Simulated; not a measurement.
Results at the PBE0-D4/def2-TZVP geometry: LUMO energy (B3LYP/def2-TZVPP) 0.49 eV; LUMO energy (PBE0/def2-TZVPP) 0.75 eV; size of the dipole moment (ωB97M-V/def2-TZVPP) 2.15 D.

Each molecule was computed in one conformer, which needn't be the lowest.

(1) Which molecule gave them?
A. `C#[C][GeH2][OH]`
B. `C=[C]([AlH2])S`
C. `C[C@@]1(F)N[Si@@H]1N`
D. `[CH3][Al]([OH])[AlH2]`

## Answers

(1) C. The others give `[CH3][Al]([OH])[AlH2]`: -2.29, -2.12, 0.31; `C=[C]([AlH2])S`: -2.03, -1.83, 0.77; `C#[C][GeH2][OH]`: -0.71, -0.46, 1.33.

B3LYP here is the variant with VWN-RPA as its local correlation; programs differ in this.

Wall times of runs on species here: PBE0-D4/def2-TZVP vibrational analysis (3 runs), 2 to 2.6 min each. They ran on 2 threads of Arm Neoverse V1 or Arm Neoverse V2. Shared hosts; development build.
